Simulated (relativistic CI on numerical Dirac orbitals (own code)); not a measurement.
# Level scheme of Cm LVII

Method of calculation: Dirac-Coulomb-Breit CI, KLI orbitals optimised for each configuration, model QED (radiative potential, 1s self-energy scaled to tabulated hydrogen-like ionisation energies), unscaled Slater integrals (own radial code, finite nucleus).

Configurations in the expansion (outside the closed core [Ar] 3d10): 4s2 4p6 4d4, 4s2 4p6 4d3 4f, 4s2 4p5 4d5, 4s2 4p5 4d4 4f, 4s 4p6 4d5, 4s 4p6 4d4 4f, 4s2 4p6 4d2 4f 5s, 4s2 4p6 4d3 5s, 4s2 4p6 4d3 5p, 4s2 4p6 4d3 5d, 4s2 4p5 4d4 5s, 4p6 4d5 4f, 4s2 4p6 4d3 5f, 4s 4p6 4d3 4f 5s, 4s2 4p6 4d2 5s 5p, 4s2 4p6 4d3 6s, 4s2 4p6 4d3 6p, 4p6 4d5 5p, 4p6 4d6, 4p5 4d7, 4p5 4d6 4f, 4s2 4p6 4d2 5s2, 4s2 4p6 4d 4f 5s2, 4s2 4p5 4d2 4f 5s2, 4s 4p6 4d2 4f 5s2. Double excitations out of closed p, d and f shells are left out; levels of such configurations are missing from the list, as are those of other unlisted configurations, and high levels can miss mixing partners. These lack a partner that the ground configuration has and come out too high: 4s2 4p5 4d4 5s.

The lowest level is 4s2 4p6 4d4 3P_0, with 61 % of that term; Hund's rules for 4s2 4p6 4d4 give 5D with J = 0, of which the calculation keeps J, while another term leads.

```tsv
No.	Configuration	Term	J	E (eV)	%	Landé g	jj configuration (%)
1	4s2 4p6 4d4	3P	0	0.000	61		4d3/2^4 (99)
2	4s2 4p6 4d4	5D	1	66.490	54	1.493	4d3/2^3 4d5/2 (99)
3	4s2 4p6 4d4	3F	4	73.820	27	1.051	4d3/2^3 4d5/2 (99)
4	4s2 4p6 4d4	5D	2	76.176	25	1.174	4d3/2^3 4d5/2 (98)
5	4s2 4p6 4d4	3F	3	77.767	31	1.093	4d3/2^3 4d5/2 (98)
6	4s2 4p6 4d4	5D	2	138.154	59	1.337	4d3/2^2 4d5/2^2 (98)
7	4s2 4p6 4d4	5D	0	138.521	67		4d3/2^2 4d5/2^2 (99)
8	4s2 4p6 4d4	3H	4	140.307	40	1.133	4d3/2^2 4d5/2^2 (99)
9	4s2 4p6 4d4	5D	3	141.245	47	1.192	4d3/2^2 4d5/2^2 (98)
10	4s2 4p6 4d4	3H	5	143.455	65	1.082	4d3/2^2 4d5/2^2 (99)
11	4s2 4p6 4d4	1I	6	145.399	56	1.064	4d3/2^2 4d5/2^2 (99)
12	4s2 4p6 4d4	3D	1	146.974	46	1.029	4d3/2^2 4d5/2^2 (98)
13	4s2 4p6 4d4	3F	3	148.242	45	1.044	4d3/2^2 4d5/2^2 (99)
14	4s2 4p6 4d4	3G	4	149.108	50	1.031	4d3/2^2 4d5/2^2 (99)
15	4s2 4p6 4d4	3F	2	150.270	34	1.063	4d3/2^2 4d5/2^2 (99)
16	4s2 4p6 4d4	3F	2	158.363	53	0.968	4d3/2^2 4d5/2^2 (99)
17	4s2 4p6 4d4	3F	4	160.780	64	1.171	4d3/2^2 4d5/2^2 (99)
18	4s2 4p6 4d4	1D	2	169.120	52	1.075	4d3/2^2 4d5/2^2 (98)
19	4s2 4p6 4d4	1S	0	180.255	56		4d3/2^2 4d5/2^2 (96)
20	4s2 4p6 4d4	5D	4	212.452	43	1.181	4d3/2 4d5/2^3 (98)
21	4s2 4p6 4d4	3F	3	213.190	38	1.233	4d3/2 4d5/2^3 (98)
22	4s2 4p6 4d4	3D	1	216.499	43	1.058	4d3/2 4d5/2^3 (99)
23	4s2 4p6 4d4	3G	5	217.164	65	1.134	4d3/2 4d5/2^3 (99)
24	4s2 4p6 4d4	3H	6	217.493	56	1.085	4d3/2 4d5/2^3 (99)
25	4s2 4p6 4d4	3F	2	222.388	45	1.051	4d3/2 4d5/2^3 (98)
26	4s2 4p6 4d4	3D	3	223.378	36	1.080	4d3/2 4d5/2^3 (99)
27	4s2 4p6 4d4	1S	0	227.498	65		4d3/2 4d5/2^3 (95)
28	4s2 4p6 4d4	3P	1	232.464	86	1.388	4d3/2 4d5/2^3 (99)
29	4s2 4p6 4d4	3F	3	232.537	63	1.057	4d3/2 4d5/2^3 (99)
30	4s2 4p6 4d4	1G	4	232.982	61	1.050	4d3/2 4d5/2^3 (99)
31	4s2 4p6 4d4	1D	2	234.851	52	1.119	4d3/2 4d5/2^3 (97)
32	4s2 4p6 4d4	3F	4	291.235	45	1.173	4d5/2^4 (99)
33	4s2 4p6 4d4	1D	2	297.012	29	1.145	4d5/2^4 (98)
34	4s2 4p6 4d4	3P	0	312.237	58		4d5/2^4 (97)
35	4p5 4d5(2D)	3F°	4	320.428	29	1.299	4p3/2^3 4d5/2 (96)
36	4p5 4d5(2D)	3P°	2	324.330	23	1.241	4p3/2^3 4d5/2 (97)
37	4p5 4d5(2D)	3D°	3	331.638	29	1.278	4p3/2^3 4d5/2 (97)
38	4p5 4d5(2F)	3D°	1	337.573	27	0.905	4p3/2^3 4d5/2 (70)
39	4d3(2D) 4f	3H°	4	360.568	40	0.807	4d3/2^3 4f5/2 (98)
40	4d3(2D) 4f	3F°	2	363.949	37	0.852	4d3/2^3 4f5/2 (97)
41	4d3(2D) 4f	3G°	3	370.766	38	0.806	4d3/2^3 4f5/2 (96)
42	4d3(2D) 4f	3D°	2	382.953	13	1.352	4d3/2^3 4f7/2 (56)
43	4p5 4d5(6S)	7P°	4	383.566	32	1.339	4p3/2^3 4d3/2^3 4d5/2^2 (91)
44	4d3(2D) 4f	3H°	5	387.794	18	1.058	4d3/2^3 4f7/2 (68)
45	4s2 4p5 4d5	3F°	3	387.974	12	1.241	4p3/2^3 4d3/2^3 4d5/2^2 (63)
46	4p5 4d5(2F)	3F°	3	389.315	18	1.300	4p3/2^3 4d3/2^3 4d5/2^2 (91)
47	4p5 4d5(4D)	5F°	5	389.849	32	1.251	4p3/2^3 4d3/2^3 4d5/2^2 (97)
48	4p5 4d5(2D)	3F°	4	390.509	26	1.158	4p3/2^3 4d3/2^3 4d5/2^2 (60)
49	4p5 4d5(2G)	3H°	6	390.911	38	1.180	4p3/2^3 4d3/2^3 4d5/2^2 (98)
50	4p5 4d5(2F)	3F°	2	392.095	20	1.151	4p3/2^3 4d3/2^3 4d5/2^2 (93)
51	4p5 4d5(4D)	5P°	1	392.170	30	1.498	4p3/2^3 4d3/2^3 4d5/2^2 (97)
52	4p5 4d5(2H)	3I°	7	394.830	47	1.150	4p3/2^3 4d3/2^3 4d5/2^2 (98)
53	4p5 4d5(2F)	3F°	4	394.909	26	1.128	4p3/2^3 4d3/2^3 4d5/2^2 (90)
54	4p5 4d5(4D)	3F°	3	397.874	23	1.171	4p3/2^3 4d3/2^3 4d5/2^2 (81)
55	4p5 4d5(2G)	3H°	6	401.834	44	1.138	4p3/2^3 4d3/2^3 4d5/2^2 (98)
56	4p5 4d5(2G)	3G°	4	401.909	25	1.173	4p3/2^3 4d3/2^3 4d5/2^2 (98)
57	4p5 4d5(2G)	3G°	5	402.161	30	1.138	4p3/2^3 4d3/2^3 4d5/2^2 (93)
58	4s2 4p5 4d5	3F°	2	402.798	15	1.276	4p3/2^3 4d3/2^3 4d5/2^2 (84)
59	4p5 4d5(4D)	5D°	3	403.485	19	1.220	4p3/2^3 4d3/2^3 4d5/2^2 (72)
60	4p5 4d5(4F)	5D°	0	403.758	37		4p3/2^3 4d3/2^3 4d5/2^2 (72)
61	4p5 4d5(2D)	3F°	4	404.627	25	1.114	4p3/2^3 4d3/2^3 4d5/2^2 (57)
62	4p5 4d5(2F)	3D°	1	405.080	33	0.862	4p3/2^3 4d3/2^3 4d5/2^2 (88)
63	4p5 4d5(2F)	3D°	2	405.655	22	1.127	4p3/2^3 4d3/2^3 4d5/2^2 (62)
64	4p5 4d5(2F)	3G°	5	405.872	28	1.072	4p3/2^3 4d3/2^3 4d5/2^2 (65)
65	4p5 4d5(2G)	3F°	2	407.647	25	1.118	4p3/2^3 4d3/2^3 4d5/2^2 (89)
66	4p5 4d5(2D)	3P°	1	407.946	19	1.070	4p3/2^3 4d3/2^3 4d5/2^2 (61)
67	4p5 4d5(2H)	3G°	3	411.654	16	1.043	4p3/2^3 4d3/2^3 4d5/2^2 (64)
68	4p5 4d5(2F)	3D°	1	412.641	18	0.994	4d3/2^3 4f5/2 (60)
69	4p5 4d5(2D)	3D°	2	412.712	31	1.106	4p3/2^3 4d3/2^3 4d5/2^2 (85)
70	4p5 4d5(2D)	3F°	4	413.668	16	1.037	4p3/2^3 4d3/2^3 4d5/2^2 (66)
```

Energies count from the lowest computed level; ° marks odd parity. Percentages are summed over parent terms; the parents shown are those of the largest component, closed shells are left out there. Filled j subshells are mostly left out of the jj labels.

The mean weight of the leading LS term, summed over parents, in these 70 levels is 38 %, and that of the leading jj configuration (from the same eigenvectors) 90 %, so jj coupling describes them better and the LS labels are nominal.

At this charge energies of transitions that change n are usually good to better than 1 %, and those within a shell (Δn = 0) to a few per cent.

LS names give the leading component of a level, which can be under half, so a name can repeat, a term be missing and a line seem to break the LS rules.

Cost: the calculation behind this took 8 s of wall time on one thread of Intel Xeon 6975P-C (Granite Rapids). The host was shared, so the time is rough.
